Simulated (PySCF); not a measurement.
Correlation energy of Kr²⁺ (krypton, charge +2)

[Ar] 3d10 4s2 4p3 4d1, high-spin 5D determinant (an excited configuration). Calculation: PySCF 2.14, in aug-cc-pVQZ-DK (8s7p5d3f2g, 93 functions); scalar relativity by spin-free X2C-1e. Frozen: [Ar] 3d10; 6 electrons correlated.

```
  level  correlation energy (mhartree)
   CCSD                        -114.99
    (T)                          -3.13
CCSD(T)                        -118.12
```

Diagnostics: T1 = 0.0038, D1 = 0.0086, largest double amplitude 0.044.

Problem. Is a single reference adequate?

Solution. Yes, within this model without spin-orbit coupling: T1 lies below 0.03 and no double amplitude reaches 0.07.

The PySCF run behind this took 19 s on one thread of Arm Neoverse V1. The host was shared with other jobs, which can slow a run. Work shared with other runs, such as the integrals, isn't counted.
